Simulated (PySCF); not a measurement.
Species: C7H7NS.
Cartesian coordinates in Å at the GFN2-xTB level; atoms count from 1:
```xyz
16
C7H7NS angstrom
N      4.694    0.677   -0.564
C      3.557    0.751   -0.471
C      2.124    0.815   -0.346
C      1.558   -0.537    0.128
C      0.116   -0.463    0.242
C     -1.072   -0.344    0.348
C     -2.515   -0.211    0.427
C     -3.132   -0.381   -0.920
S     -4.237    0.616   -1.542
H      1.868    1.601    0.370
H      1.696    1.080   -1.317
H      1.988   -0.799    1.100
H      1.825   -1.321   -0.586
H     -2.903   -0.997    1.088
H     -2.786    0.760    0.848
H     -2.789   -1.238   -1.493
```

The closed-shell SCF was solved with PySCF and density fitting under several settings on one GFN2-xTB geometry (grid level 2 and gas phase unless stated).

```
      settings  basis functions  SCF cycles     E (Eh)  HOMO (eV)  LUMO (eV)  dipole (D)
 PBE0/pcSseg-1              195          15  -723.2055      -6.85      -2.56        2.98
PBE0/def2-SVPD              243          15  -722.9179      -6.87      -2.61        3.03
```

Problem. Estimate the rows for these settings: (1) PBE0/def2-SVPD, IEF-PCM dichloromethane; (2) B97-D/pcSseg-1, IEF-PCM chloroform, energy threshold 1e-08 Eh, fitting basis def2-qzvpp-jkfit.

Solution. 
| settings | basis functions | SCF cycles | E (Eh) | HOMO (eV) | LUMO (eV) | dipole (D) |
| --- | --- | --- | --- | --- | --- | --- |
| PBE0/def2-SVPD, IEF-PCM dichloromethane | 243 | 14 | -722.9322 | -6.83 | -2.45 | 3.68 |
| B97-D/pcSseg-1, IEF-PCM chloroform, energy threshold 1e-08 Eh, fitting basis def2-qzvpp-jkfit | 195 | 11 | -723.5158 | -5.50 | -3.23 | 3.44 |

Problem. Over all rows, what range does the HOMO–LUMO gap span?

Solution. From 2.27 eV (B97-D/pcSseg-1, IEF-PCM chloroform, energy threshold 1e-08 Eh, fitting basis def2-qzvpp-jkfit) to 4.38 eV (PBE0/def2-SVPD, IEF-PCM dichloromethane). The functional of the narrowest has no exact exchange, that of the widest 25 % exact exchange.

Problem. And the dipole moment?

Solution. From 2.98 D (PBE0/pcSseg-1) to 3.68 D (PBE0/def2-SVPD, IEF-PCM dichloromethane); the largest is 1.23 times the smallest, and the median is 3.23 D.

Problem. Compare two rows with the functional PBE0: PBE0/pcSseg-1 and PBE0/def2-SVPD. Which energy is lower, and by how much?

Solution. PBE0/pcSseg-1 (195 functions) lies 0.2876 Eh or 180 kcal/mol below PBE0/def2-SVPD (243 functions). The smaller set gives the lower energy; the two sets aren't nested, so the variational bound doesn't order them by size.

Whole jobs, the steps after the SCF included, on one thread, Arm Neoverse N1 (aarch64) (shared host):

```csv
settings,work after the SCF,wall time,peak memory
PBE0/pcSseg-1,"shieldings, charges and field gradients",55 s,0.94 GiB
PBE0/def2-SVPD,"6 singlets by full TDDFT, 2 Tamm–Dancoff triplets, polarisability",79 s,1.1 GiB
"PBE0/def2-SVPD, IEF-PCM dichloromethane","12 singlets by full TDDFT, 5 Tamm–Dancoff triplets, polarisability",1.7 min,1.1 GiB
"B97-D/pcSseg-1, IEF-PCM chloroform, energy threshold 1e-08 Eh, fitting basis def2-qzvpp-jkfit",shieldings,36 s,1.0 GiB
```

B97-D ran without the empirical dispersion term, which would shift the total energy alone. Cycle counts include a coarse-grid stage where the run had one. The species at its GFN2-xTB geometry (one conformer only).
